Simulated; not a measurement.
Hs VIII, configuration [Rn] 5f13 6d2 (not the ground configuration). All-electron calculation, scalar-relativistic Kohn-Sham, PBEsol, spin-polarised, spherical densities, finite nucleus; open shells are filled with parallel spins first (spin-orbit coupling, left out, can overturn this in heavy ions); Fermi nuclear charge, rms radius 5.97 fm (estimated from 0.836 A^(1/3) + 0.57 fm). Program: a radial shooting solver on a logarithmic mesh with Libxc functionals.

Radial electron density D(r) = 4 pi r^2 rho(r):

```
   r/bohr * D(r) (the largest magnitude, 224, reaches the edge; | marks zero)
 0.001759 |                      *
 0.002031 |                         *
 0.002346 |                            *
 0.002731 |                               *
 0.003154 |                                 *
 0.003672 |                                    *
  0.00424 |                                      *
 0.004897 |                                       *
 0.005701 |                                        *
 0.006584 |                                        *
 0.007665 |                                       *
 0.008852 |                                     *
  0.01022 |                                   *
   0.0119 |                                  *
  0.01374 |                                  *
    0.016 |                                   *
  0.01848 |                                       *
  0.02134 |                                           *
  0.02484 |                                                 *
  0.02869 |                                                     *
   0.0334 |                                                      *
  0.03858 |                                                    *
  0.04455 |                                                *
  0.05186 |                                            *
   0.0599 |                                           *
  0.06917 |                                             *
  0.08053 |                                                  *
    0.093 |                                                     *
   0.1083 |                                                   *
    0.125 |                                            *
   0.1444 |                                      *
   0.1681 |                                   *
   0.1942 |                                      *
    0.226 |                                         *
    0.261 |                                      *
   0.3015 |                             *
   0.3509 |                    *
   0.4053 |                *
   0.4718 |               *
   0.5449 |               *
   0.6293 |              *
   0.7326 |           *
   0.8461 |        *
    0.985 |     *
    1.138 |    *
    1.314 |  *
    1.529 | *
    1.766 |*
    2.056 *
    2.375 *
    2.743 *
    3.193 *
    3.687 *
    4.293 *
```

D(r) has 5 maxima, at r = 0.00584, 0.0331, 0.0953, 0.226, 0.515 bohr, and minima at 0.0131, 0.0585, 0.164, 0.439 bohr, inside which lie 1.79, 10.55, 30.38, 63.03 electrons.

The calculation behind this needed 0.58 s (wall time) on one thread (processor not recorded).
